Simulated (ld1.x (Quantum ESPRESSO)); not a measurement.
## Scattering properties, TM potential for francium

Fr (Z = 87), norm-conserving Troullier–Martins (Kleinman–Bylander form), made with ld1.x (Quantum ESPRESSO) 7.5 (PBEsol, scalar-relativistic). Core [Rn], reference 6d1 7s0 7p0. Waves: 7p (bound, empty): rc 4.20 bohr; 6d (bound): rc 4.20 bohr; 7s (bound, empty): rc 3.20 bohr. Local part: the s channel. Core correction: a·sin(br)/r model core inside 1.85 bohr.

The phase is arctan(r·u′/u) with u = r·R(r), unwrapped; energies in Ry, scanned from -2 to 5 Ry. A pole is an energy at which the radial function vanishes at the test radius. The pseudo phase is shifted by a multiple of π to meet the all-electron one at the reference energy, and phase errors are pseudo minus all-electron; the curves can meet again beyond the range given. Levels narrower than the energy grid can be missing from the lists of poles.

| channel | radius (bohr) | reference energy (Ry) | poles, all-electron | poles, pseudo | unbroken range about the reference energy with phases within 0.05 rad | phase error 1 Ry above the reference energy (rad) |
| --- | --- | --- | --- | --- | --- | --- |
| s | 4.55 | -0.18 | 0.62, 3.81 | 0.25, 1.02, 4.21 | below 0.1 | -3.039 |
| p | 4.55 | -0.07 | -0.91, 1.40, 4.85 | 1.07 | -0.7 to 0.1 | -0.088 |
| d | 4.55 | -0.04 | 0.38, 2.75 | 0.39, 3.12 | below 1.0 | +0.035 |

Note: ghost state, extra bound levels that the all-electron valence spectrum of the same l lacks: p at -62.0 eV. A true bound ghost makes a file unfit for plane-wave use.

Phases in the d channel:

```
E (Ry)  all-electron  pseudo
 -2.00         1.413   1.413
 -1.52         1.388   1.388
 -1.04         1.345   1.345
 -0.56         1.242   1.243
 -0.08         0.239   0.239
  0.40        -1.585  -1.580
  0.88        -1.829  -1.804
  1.36        -2.993  -2.500
  1.84        -4.472  -4.351
  2.32        -4.644  -4.593
  2.80        -4.719  -4.677
  3.28        -4.781  -4.728
  3.76        -4.873  -4.774
  4.24        -5.224  -4.837
  4.72        -7.423  -4.981
```

The run behind this needed 3.8 s on one thread (processor not recorded).
